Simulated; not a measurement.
Reactions of CH$_{8}$N$_{2}$Si$_{2}$ (`N=C[SiH2][SiH2]N`).

Isolated molecules relaxed with PBE0-D4/def2-TZVP; ΔE leaves out vibrations. CCSD(T)/CBS is the MP2 limit (def2-TZVPP, def2-QZVPP) plus CCSD(T) − MP2 in def2-TZVPP, frozen cores. This one scheme is used for every species. DFT in def2-TZVPP. For Se outer-core shells are correlated without core-valence functions, which leaves a few kJ/mol of doubt a bond. Scalar relativity is left out up to krypton. Each species was taken in one conformer, which may not be the lowest.

```tsv
reaction	CCSD/CBS(def2) (eV)	ωB97X-V (eV)	PBE-D4 (eV)	r2SCAN-D4 (eV)	CCSD(T)/CBS(def2) (eV)
`N=C[SiH2][SiH2]N` + `C[SiH3]` → `C[SiH2][SiH2]C=N` + `N[SiH3]`	0.03	0.03	0.05	0.04	0.03
`N=C[SiH2][SiH2]N` + `N[SiH](O)O` → `N[SiH2]O[SiH](N)O` + `N=C[SiH3]`	-1.30	-1.26	-1.03	-1.24	-1.27
`N=C[SiH2][SiH2]N` + HCl → `N[SiH2][SiH2]Cl` + `C=N`	-1.02	-0.99	-0.92	-1.00	-0.98
`N=C[SiH2][SiH2]N` + H₂ → `N=C[SiH3]` + `N[SiH3]`	-0.17	-0.11	0.07	-0.04	-0.10
`N=C[SiH2][SiH2]N` + H–F → `N[SiH2][SiH2]F` + `C=N`	-1.28	-1.28	-1.11	-1.27	-1.22
`N=C[SiH2][SiH2]N` + NH₃ → `N=C[SiH2]N` + `N[SiH3]`	-0.46	-0.42	-0.22	-0.38	-0.41
`N=C[SiH2][SiH2]N` + CH₃NH₂ → `CN[SiH2][SiH2]N` + `C=N`	-0.44	-0.43	-0.35	-0.41	-0.42
`N=C[SiH2][SiH2]N` → `[SiH3][SiH]1NCN1`	-0.08	-0.16	-0.06	-0.09	-0.05
`N=C[SiH2][SiH2]N` + H₂ → `N[SiH2][SiH3]` + `C=N`	-0.28	-0.25	-0.16	-0.20	-0.21
`N=C[SiH2][SiH2]N` + H₂Se → `N=C[SiH2][SeH]` + `N[SiH3]`	-0.62	-0.55	-0.46	-0.56	-0.60
```

Largest T1 diagnostic: 0.013, for `N=C[SiH2][SiH2]N`.

Wall times of runs on species here (2 to 15 atoms): PBE-D4/def2-TZVPP single point (21 runs), 0.1 to 12 s each on 2 to 4 threads, plus one NVIDIA H100 GPU for 2 of the runs; MP2/def2-QZVPP single point (11 runs), 3.5 to 53 s each on 2 to 4 threads, plus one NVIDIA H100 GPU for 2 of the runs. They ran on various AMD EPYC and Arm Neoverse processors (where recorded). Some hosts and some GPUs were shared, so the times are rough. The program was a development build.
